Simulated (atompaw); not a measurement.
# Building the PAW (atompaw) potential for tantalum (PBE, scalar-relativistic).

* Element: tantalum
* Generator: atompaw 4.2.0.5
* Type: PAW
* Functional: PBE
* Relativity: scalar-relativistic
* Frozen core: [Kr] 4d10 4f14
* Valence charge: 13
* Reference configuration: 5s2 5p6 5d3 6s2 6p0
* Partial waves: 5s (bound); 6s (bound); 5p (bound); 6p (bound, empty); 5d (bound); 5d channel at 1.85 Ry
* Local potential: bessel scheme, radius 1.80 bohr
* Core correction: smooth core density matched at 2.20 bohr
* Augmentation charge: besselshape compensation charge, radius 1.95 bohr; PAW radius 2.35 bohr; waves and projectors: bloechl

All-electron outer shells of the reference configuration (PBE, scalar-relativistic, ld1.x):

```csv
shell,level (eV),outermost node (bohr),outermost maximum (bohr)
4d,-222.19,0.22,0.46
5s,-73.00,0.54,0.98
5p,-39.40,0.58,1.13
4f,-24.70,–,0.44
6s,-5.44,1.32,2.78
5d,-3.59,0.65,1.58
6p,-1.39,1.60,3.89
```

Q: Does the generator finish with these settings?

A: Yes, a potential is produced.

Q: Estimate the cutoffs (Ry, on a coarse ladder) from which the occupation-weighted sum of valence levels, in a spherical-Bessel basis at the reference potential, stays within 10 and 1 mRy of its value at 400 Ry.

A: 30 Ry and 35 Ry.

Q: What does a ghost test show?

A: No extra level below or beside the all-electron valence levels (s, p, d, f tested).

Q: Is the overlap operator S = 1 + Σ q|β⟩⟨β| positive definite (Bessel basis up to 400 Ry)?

A: Yes: its lowest eigenvalue is 0.45 (s channel).

Run time: the atompaw run behind this needed 10 s (wall time) on one thread (processor not recorded).
